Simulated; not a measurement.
Molecular dynamics of FH$_{5}$N$_{2}$OSi

Input:

```yaml
crystal:
  periodic: [false, false, false]
  atoms:
    - { symbol: Si, position_ang: [0.060911, -0.048617, -0.019049] }
    - { symbol: F, position_ang: [0.487562, -0.378102, 1.697609] }
    - { symbol: O, position_ang: [1.609143, -0.239839, -0.801143] }
    - { symbol: H, position_ang: [2.442428, -0.245328, -0.418684] }
    - { symbol: "N", position_ang: [-0.647379, 1.45109, -0.679916] }
    - { symbol: H, position_ang: [-1.551306, 1.515673, -1.135351] }
    - { symbol: H, position_ang: [-0.075274, 2.172519, -0.756734] }
    - { symbol: "N", position_ang: [-1.092991, -1.400883, -0.369897] }
    - { symbol: H, position_ang: [-0.672596, -2.073611, 0.240829] }
    - { symbol: H, position_ang: [-1.493992, -1.404472, -1.287983] }
basis:
  gaussian: { orbitals: "6-31G" }
hamiltonian:
  xc: revpbe
  dispersion: d4
md:
  timestep: 0.25
  n_steps: 100
  ensemble: nvt_nose_hoover
  temperature: 2000.0
  initial_velocities: maxwell_boltzmann
  seed: 309455
  nose_hoover: { tau: 3.0, chain_length: 1 }
```

Command:

```bash
$ dft run input.yaml --threads 1 --pin off --max-ram 2048MiB --backend cpu --events-out ev --progress --plain --runs-dir out
```

It goes on from the last frame of an earlier run, with new velocities.

Output, in part (step lines, the closing report, with atoms numbered from 0):

```
md step     0: t =     0.00 fs  T =  2000.0 K  F+E_penalty+E_count = -15698.50277387 eV  E_kin = 2.068160 eV  conserved = -15696.43461389 eV  (26 SCF iters)
[... lines left out ...]
Total energy: -15696.84291065 eV, -576.8483372641 hartree
Atom 0 at     0.053616    -0.047164     0.011294 Å, force     3.327001    -3.745349     0.624532 eV/Å
Atom 1 at     0.434186    -0.360896     1.657321 Å, force    -0.055235     0.775259     0.240445 eV/Å
Atom 2 at     1.658924    -0.095729    -0.746970 Å, force     0.190780    -3.156243    -2.656399 eV/Å
Atom 3 at     1.752778    -1.000576    -1.489931 Å, force    -0.506800     3.392872     2.919696 eV/Å
Atom 4 at    -0.634620     1.279270    -0.698784 Å, force     3.633699     4.273203    -2.741041 eV/Å
Atom 5 at    -1.521341     1.606344    -0.416691 Å, force    -1.225367     1.506660    -0.067046 eV/Å
Atom 6 at     0.261804     2.022344    -1.281541 Å, force    -4.027522    -2.697421     2.366500 eV/Å
Atom 7 at    -0.981425    -1.385970    -0.387606 Å, force    -4.707984     0.658527    -0.590633 eV/Å
Atom 8 at    -1.172016    -2.356220     0.007417 Å, force     0.515824     1.839374    -0.389885 eV/Å
Atom 9 at    -1.980423    -0.778858    -0.614816 Å, force     2.855602    -2.846883     0.293833 eV/Å
Dipole moment:    -0.661552     0.108094    -0.388866 e Å
```

The steps, from the saved trajectory:

```tsv
time (fs)	T (K)	potential energy less start (eV)	conserved less start (meV/atom)
0	2000	0.000	0.00
0.75	1612	0.414	0.57
1.5	1645	0.422	0.65
2.25	2206	-0.074	0.09
3	2559	-0.359	-0.02
3.75	2355	-0.141	0.22
4.5	1847	0.345	0.45
5.25	1391	0.801	0.58
6	1183	1.050	0.63
6.75	1303	1.022	0.61
7.5	1750	0.744	0.51
8.25	2394	0.358	0.35
9	2904	0.127	0.08
9.75	2797	0.404	0.05
10.5	2215	1.039	0.97
11.25	2285	0.946	0.84
12	2874	0.246	0.03
12.75	2894	-0.022	-0.02
13.5	2249	0.292	0.26
14.25	1490	0.793	0.47
15	990	1.161	0.58
15.75	853	1.251	0.60
16.5	1071	1.038	0.53
17.25	1575	0.611	0.36
18	2149	0.200	0.11
18.75	2398	0.151	-0.08
19.5	2066	0.656	0.28
20.25	1704	1.157	0.95
21	2106	0.884	0.48
21.75	2777	0.358	0.09
22.5	2913	0.288	0.22
23.25	2437	0.700	0.54
24	1798	1.240	0.76
24.75	1374	1.605	0.87
```

All steps were run. The conserved energy stayed within 1.2 meV per atom of its start (net change 0.88 meV per atom), so the integration is sound. A run of 0.025 ps of so small a system gives no equilibrium averages. The orbitals stay closed-shell, which can raise the energy where a bond breaks towards radicals; this wasn't checked here. Limits of this set-up: no polarisation functions.

Parted: N5–H7 0.92 → 1.30 Å. It ends as FH4N2OSi + H. Pairs count as bonded within 1.25 times the sum of covalent radii (0.12 Å more for H–H).

Last frame:

```xyz
10
Properties=species:S:1:pos:R:3
Si 0.054 -0.047 0.011
F 0.434 -0.361 1.657
O 1.659 -0.096 -0.747
H 1.753 -1.001 -1.490
N -0.635 1.279 -0.699
H -1.521 1.606 -0.417
H 0.262 2.022 -1.282
N -0.981 -1.386 -0.388
H -1.172 -2.356 0.007
H -1.980 -0.779 -0.615
```

Time of the run: 4.1 min on 1 thread of Arm Neoverse V2, with other jobs on the host, peak memory 0.11 GiB.
